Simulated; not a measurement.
GaCl2(iPr) (C₃H₇Cl₂Ga). Charge 0, multiplicity 1. Geometry B3LYP-D4/def2-SVP; atoms count from 1.

Cartesian coordinates in Å:
```
C 0.109 0.044 0.467
C -0.926 -1.087 0.463
C -0.510 1.402 0.110
Cl 3.684 -0.426 -0.296
Cl 1.143 -0.802 -2.875
Ga 1.580 -0.373 -0.796
H 0.585 0.108 1.460
H -0.495 -2.052 0.776
H -1.370 -1.227 -0.536
H -1.752 -0.854 1.159
H -1.328 1.646 0.811
H 0.222 2.224 0.160
H -0.942 1.398 -0.904
```

Another isomer (singlet) lies 0.05 eV lower at PBE0-D4/def2-TZVP; other spin states weren't run for this one.

Question: Estimate the Mulliken populations from the PBE0/def2-TZVP orbitals of the program.

Answer: 
```json
{"atom": "C1", "charge (e)": "-0.13"}
{"atom": "C2", "charge (e)": "-0.40"}
{"atom": "C3", "charge (e)": "-0.41"}
{"atom": "Cl4", "charge (e)": "-0.28"}
{"atom": "Cl5", "charge (e)": "-0.30"}
{"atom": "Ga6", "charge (e)": "0.58"}
{"atom": "H7", "charge (e)": "0.12"}
{"atom": "H8", "charge (e)": "0.14"}
{"atom": "H9", "charge (e)": "0.14"}
{"atom": "H10", "charge (e)": "0.13"}
{"atom": "H11", "charge (e)": "0.13"}
{"atom": "H12", "charge (e)": "0.14"}
{"atom": "H13", "charge (e)": "0.14"}
```
Mulliken values depend strongly on the basis.

Question: And the Mayer bond orders between heavy atoms (over 0.3)?

Answer: C1–C2 1.00 (1.53 Å); C1–C3 1.00 (1.53 Å); C1–Ga6 0.97 (1.98 Å); Cl4–Ga6 1.09 (2.16 Å); Cl5–Ga6 1.07 (2.17 Å).
